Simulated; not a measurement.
Relaxation of [SbH3F]− (start shape: square planar, trans F/H, H/H). Method: PBE-D3(BJ)/def2-TZVPD with def2 ECPs, restricted.

Input:
```yaml
crystal:
  periodic: [false, false, false]
  atoms:
    - { symbol: Sb, position_ang: [0.0, 0.0528, 0.0] }
    - { symbol: H, position_ang: [1.7267, 0.0528, 0.0] }
    - { symbol: H, position_ang: [0.0, 1.7795, 0.0] }
    - { symbol: H, position_ang: [-1.7267, 0.0528, 0.0] }
    - { symbol: F, position_ang: [0.0, -1.938, 0.0] }
basis:
  gaussian: { orbitals: def2-TZVPD }
hamiltonian:
  xc: pbe
  dispersion: d3bj
total_charge: -1
magnetization:
  spin_polarized: false
relax:
  f_tol: 0.004
  max_steps: 150
  escape_saddle: false
```

Output:

```
[...]
integrals: 0.03 GiB planned
763 factors; their error is unknown
mean field: 0.31 GiB planned
mean field evaluation 1: about -9290.5316 eV, gradient 7.4e1 eV
mean field evaluation 2: about -9266.0073 eV, gradient 1.5e2 eV
mean field evaluation 4: about -9300.5446 eV, gradient 1.0e1 eV
mean field evaluation 8: about -9300.7239 eV, gradient 1.4e-1 eV
mean field evaluation 16: about -9300.7239 eV, gradient 9.0e-6 eV
mean field -9300.72394297 eV, -341.7953006469 hartree, gradient 8.8e-6 eV, S^2 0.000000; 0 other end points of the search recorded, 0 dependent functions left out
the calculation of the forces begins
reference -9300.72398399 eV, -341.7953021543 hartree; 18, 18 occupied and 105, 105 virtual orbitals, 763 factors
relax step   1: F+E_penalty+E_count = -9300.78721351 eV  Δ(F+E_penalty+E_count) = +0.000e0 eV  max|allowed force component| = 1.967e0 eV/Å  Δτ_max = 0.0000 Å  (32 SCF iters, accepted)
these checks for a lower state are left out or cut short: starts, cluster_reference, orbital_swaps, neighbouring_geometries, increment
integrals: 0.03 GiB planned
763 factors; their error is unknown
mean field: 0.31 GiB planned
mean field -9300.90174699 eV, -341.8018348242 hartree, gradient 2.4e-5 eV, S^2 0.000000; 0 other end points of the search recorded, 0 dependent functions left out
the calculation of the forces begins
reference -9300.90178649 eV, -341.8018362759 hartree; 18, 18 occupied and 105, 105 virtual orbitals, 763 factors
relax step   2: F+E_penalty+E_count = -9300.96492058 eV  Δ(F+E_penalty+E_count) = -1.777e-1 eV  max|allowed force component| = 8.759e-1 eV/Å  Δτ_max = 0.1953 Å  (30 SCF iters, accepted)
these checks for a lower state are left out or cut short: starts, cluster_reference, orbital_swaps, neighbouring_geometries, increment
integrals: 0.03 GiB planned
763 factors; their error is unknown
mean field: 0.31 GiB planned
mean field evaluation 32: about -9300.9627 eV, gradient 2.0e-4 eV
mean field -9300.96272089 eV, -341.8040755737 hartree, gradient 5.6e-6 eV, S^2 0.000000; 0 other end points of the search recorded, 0 dependent functions left out
the calculation of the forces begins
reference -9300.96276069 eV, -341.8040770364 hartree; 18, 18 occupied and 105, 105 virtual orbitals, 763 factors
relax step   3: F+E_penalty+E_count = -9301.02566991 eV  Δ(F+E_penalty+E_count) = -6.075e-2 eV  max|allowed force component| = 2.625e-1 eV/Å  Δτ_max = 0.1121 Å  (31 SCF iters, accepted)
these checks for a lower state are left out or cut short: starts, cluster_reference, orbital_swaps, neighbouring_geometries, increment
integrals: 0.03 GiB planned
763 factors; their error is unknown
mean field: 0.31 GiB planned
mean field -9300.97094565 eV, -341.8043778283 hartree, gradient 1.7e-5 eV, S^2 0.000000; 0 other end points of the search recorded, 0 dependent functions left out
the calculation of the forces begins
reference -9300.97098529 eV, -341.8043792848 hartree; 18, 18 occupied and 105, 105 virtual orbitals, 763 factors
relax step   4: F+E_penalty+E_count = -9301.03405864 eV  Δ(F+E_penalty+E_count) = -8.389e-3 eV  max|allowed force component| = 3.793e-2 eV/Å  Δτ_max = 0.0217 Å  (31 SCF iters, accepted)
these checks for a lower state are left out or cut short: starts, cluster_reference, orbital_swaps, neighbouring_geometries, increment
integrals: 0.03 GiB planned
763 factors; their error is unknown
mean field: 0.31 GiB planned
mean field -9300.97118402 eV, -341.8043865881 hartree, gradient 1.7e-5 eV, S^2 0.000000; 0 other end points of the search recorded, 0 dependent functions left out
the calculation of the forces begins
reference -9300.97122361 eV, -341.8043880431 hartree; 18, 18 occupied and 105, 105 virtual orbitals, 763 factors
relax step   5: F+E_penalty+E_count = -9301.03431397 eV  Δ(F+E_penalty+E_count) = -2.553e-4 eV  max|allowed force component| = 9.764e-3 eV/Å  Δτ_max = 0.0055 Å  (33 SCF iters, accepted)
these checks for a lower state are left out or cut short: starts, cluster_reference, orbital_swaps, neighbouring_geometries, increment
integrals: 0.03 GiB planned
763 factors; their error is unknown
mean field: 0.31 GiB planned
mean field -9300.97119182 eV, -341.8043868746 hartree, gradient 1.9e-5 eV, S^2 0.000000; 0 other end points of the search recorded, 0 dependent functions left out
the calculation of the forces begins
reference -9300.97123140 eV, -341.8043883294 hartree; 18, 18 occupied and 105, 105 virtual orbitals, 763 factors
relax step   6: F+E_penalty+E_count = -9301.03432104 eV  Δ(F+E_penalty+E_count) = -7.072e-6 eV  max|allowed force component| = 3.129e-3 eV/Å  Δτ_max = 0.0010 Å  (23 SCF iters, accepted)
integrals: 0.03 GiB planned
763 factors; their error is unknown
mean field: 0.31 GiB planned
mean field evaluation 64: about -9300.0198 eV, gradient 2.1e1 eV
mean field -9300.97119182 eV, -341.8043868746 hartree, gradient 1.8e-5 eV, S^2 0.000000; 1 other end points of the search recorded, 0 dependent functions left out
the calculation of the forces begins
reference -9300.97123140 eV, -341.8043883294 hartree; 18, 18 occupied and 105, 105 virtual orbitals, 763 factors
Total energy: -9301.03436063 eV, -341.8067082856 hartree
Atom 0 at     0.000000     0.191637    -0.000000 Å, force     0.000000    -0.003129     0.000000 eV/Å
Atom 1 at     1.666047    -0.084640     0.000000 Å, force    -0.000389     0.000153     0.000000 eV/Å
Atom 2 at    -0.000000     1.928794     0.000000 Å, force    -0.000000     0.002555    -0.000000 eV/Å
Atom 3 at    -1.666047    -0.084640     0.000000 Å, force     0.000389     0.000153     0.000000 eV/Å
Atom 4 at    -0.000000    -1.951250     0.000000 Å, force     0.000000     0.000268    -0.000000 eV/Å
Dipole moment:     0.000000     0.420082     0.000000 e Å
```

Vibrations at the relaxed geometry, end of the output:

```
the calculation of the forces begins
reference -9300.97122532 eV, -341.8043881057 hartree; 18, 18 occupied and 105, 105 virtual orbitals, 763 factors
WARN: phonons: modes at or below zero, which the zero-point energy, F, S and C_V leave out: 1, the lowest at -1004.49 cm⁻¹ …
Total energy: -9301.03436063 eV, -341.8067082856 hartree
Atom 0 at     0.000000     0.191637     0.000000 Å, force     0.000000    -0.003128    -0.000000 eV/Å
Atom 1 at     1.666047    -0.084640     0.000000 Å, force    -0.000389     0.000153     0.000000 eV/Å
Atom 2 at     0.000000     1.928794     0.000000 Å, force    -0.000000     0.002555     0.000000 eV/Å
Atom 3 at    -1.666047    -0.084640     0.000000 Å, force     0.000389     0.000153     0.000000 eV/Å
Atom 4 at     0.000000    -1.951250     0.000000 Å, force     0.000000     0.000267    -0.000000 eV/Å
Dipole moment:    -0.000000     0.420083     0.000000 e Å
Vibrations: -1004.49 340.91 453.76 478.46 801.40 889.46 1771.29 1901.43 1967.67 cm⁻¹, zero-point energy 0.533404 eV
```

Outcome: the intended bonds are there, in a shape that is four-coordinate with largest angles of 180° and 161°, trans F/H, H/H; first-order saddle, 1004i cm⁻¹. The symmetry of the start probably held the run here. Following the imaginary mode down leads 1.78 eV lower, to a minimum (same bonds, four-coordinate with largest angles of 162° and 96°, trans F/H; Cs). Bonds are judged by distance (1.2 times the sum of covalent radii, 1.32 for bridging hydrogen, 1.5 where pieces are held stiffly; atoms across a flat four-ring of two O, N, S or halogen bridges, and doubly bridged s-block atoms, are not joined).
